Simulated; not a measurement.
Reaction (cleavage of the Si–Si bond): `NC1=C[SiH]1[SiH3]` + `[OH][Mg][O][SiH3]` → `[SiH3][O][Mg][O][SiH3]` + `NC1=C[SiH2]1`

Gas-phase electronic energies from the program, PBE0-D4/def2-TZVP geometries. CCSD(T)/CBS adds triple-zeta CCSD(T) − MP2 to the extrapolated MP2 energy (def2 sets, frozen cores). For Mg outer-core shells are correlated without core-valence functions, which leaves a few kJ/mol of doubt a bond. One conformer a species, not always the lowest.

| species | CCSD/def2-TZVPP energy (Eh) |
| --- | --- |
| `NC1=C[SiH]1[SiH3]` | -712.94563 |
| `[OH][Mg][O][SiH3]` | -641.65259 |
| `[SiH3][O][Mg][O][SiH3]` | -931.94914 |
| `NC1=C[SiH2]1` | -422.69584 |

Task: Work out ΔE.

Result: ΔE = (-931.94914) + (-422.69584) − (-712.94563) − (-641.65259) = -0.04676 Eh = -1.27 eV. CCSD(T)/CBS gives -1.25 eV.

Largest T1 diagnostic among the species: 0.014.

From PBE to PBE0 (25 % exact exchange), in def2-TZVPP and without D4, ΔE moves by −0.10 eV. In def2-TZVPP, CCSD(T) changes the Hartree–Fock value by +0.30 eV (the triples alone add +0.05 eV) and MP2 changes it by +0.25 eV. The D4 term adds +0.04 eV with B3LYP and +0.03 eV with PBE0; it sums over pairs of atoms, weighted by their polarisabilities, and B3LYP, whose exchange is more repulsive, gets the larger term.

B3LYP here is the variant with VWN-RPA as its local correlation; programs differ in this.

Wall-clock times of runs on species here (8 to 12 atoms): PBE0-D4/def2-TZVPP single point (4 runs), 1.6 to 3.5 s each; PBE0-D4/def2-TZVP relaxation (4 runs), 12 to 32 s each; CCSD(T)/def2-TZVPP single point (4 runs), 52 s to 3 min each; PBE0-D4/def2-TZVP vibrational analysis (3 runs), 53 s to 2 min each. They ran on 2 to 4 threads of Arm Neoverse V1 or Arm Neoverse V2. The hosts were shared with other jobs. The program was a development build.
